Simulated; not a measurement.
`[OH][Ge]1([F])[CH2][O]1` → C• + F• + Ge• + 3 H• + 2 O•  (atomization)

Program: an electronic-structure code. Geometries: PBE0-D4/def2-TZVP. ΔE: electronic, gas phase. CBS: MP2 limit from def2 TZ/QZ plus the TZ coupled-cluster correction, frozen cores. This one scheme is used for every species, atoms too. DFT in def2-TZVPP. B3LYP here is the variant with VWN-RPA as its local correlation; programs differ in this. HSE06 is defined as in plane-wave codes. Open shells (•) are unrestricted, without spin–orbit coupling. Spin–orbit coupling would lower the free atoms: a little for C, F, O; clearly for Ge. Bonds to Ge are less sure, by a few kJ/mol each and by 10 to 20 or more in all where they break to atoms, as the def2 sets lack core-valence functions. Scalar relativity is left out up to krypton. One conformer a species, not always the lowest.

`[OH][Ge]1([F])[CH2][O]1`:

Cartesian coordinates in Å:
```
O -0.809 1.882 -0.406
Ge -0.536 0.159 -0.393
F -1.888 -0.490 -1.221
C 0.904 -0.888 0.191
O -0.141 -0.594 1.185
H -0.367 2.312 0.333
H 0.963 -1.936 -0.099
H 1.874 -0.444 0.411
```

```tsv
level	ΔE (kcal/mol)	difference from CCSD(T)/CBS
PBE-D4	727.2	17.9
revPBE-D4	701.2	-8.1
BLYP-D4	705.0	-4.3
r2SCAN-D4	708.7	-0.6
B97M-V	706.7	-2.6
PBE0-D4	699.4	-9.9
B3LYP-D4	696.1	-13.2
r2SCANh-D4	698.6	-10.7
r2SCAN0-D4	684.1	-25.2
HSE06-D4	700.2	-9.1
BHLYP-D4	658.9	-50.4
ωB97X-V	706.8	-2.5
ωB97M-V	702.7	-6.6
B2PLYP	695.8	-13.5
PBE-QIDH	696.6	-12.7
PBE	723.7	14.4
revPBE	690.6	-18.7
BLYP	697.3	-12.0
r2SCAN	707.9	-1.4
PBE0	696.5	-12.8
B3LYP	690.4	-18.9
r2SCANh	697.7	-11.6
r2SCAN0	683.1	-26.2
CAM-B3LYP	700.1	-9.2
LC-ωPBE	703.4	-5.9
HF/def2-SVP	450.2	-259.1
MP2/def2-SVP	675.1	-34.2
CCSD/def2-SVP	639.6	-69.7
CCSD(T)/def2-SVP	650.3	-59.0
HF/def2-TZVPP	456.7	-252.6
MP2/def2-TZVPP	715.7	6.4
SCS-MP2/def2-TZVPP	702.4	-6.9
CCSD/def2-TZVPP	671.2	-38.1
CCSD(T)/def2-TZVPP	688.1	-21.2
HF/def2-QZVPP	458.4	-250.9
MP2/def2-QZVPP	728.4	19.1
SCS-MP2/def2-QZVPP	716.9	7.6
HF/CBS(def2)	458.7	-250.6
MP2/CBS(def2)	736.9	27.6
CCSD/CBS(def2)	692.4	-16.9
CCSD(T)/CBS	709.3	0
```

Largest T1 diagnostic among the species: 0.013.

From PBE to PBE0 (25 % exact exchange), in def2-TZVPP and without D4, ΔE moves by −27.3 kcal/mol: exact exchange takes away binding that semilocal exchange gives to molecules. The D4 term adds +5.7 kcal/mol with B3LYP and +2.9 kcal/mol with PBE0; it sums over pairs of atoms, weighted by their polarisabilities, and B3LYP, whose exchange is more repulsive, gets the larger term.

For atomizations the MP2-based limit and the directly extrapolated one differ by several kJ/mol either way, and by 10 to 25 for some Ge, Se and Sn compounds, so smaller differences from it don't rank the levels.

Wall-clock times of runs on species here (8 atoms): revPBE-D4/def2-TZVPP single point, 2.8 s; LC-wPBE/def2-TZVPP single point, 3.8 s; r2SCANh-D4/def2-TZVPP single point, 6 s; wB97X-V/def2-TZVPP single point, 11 s; MP2/def2-QZVPP single point, 32 s; PBE0-D4/def2-TZVP vibrational analysis, 3.7 min. They ran on 4 threads (processor not recorded). The program was a development build.
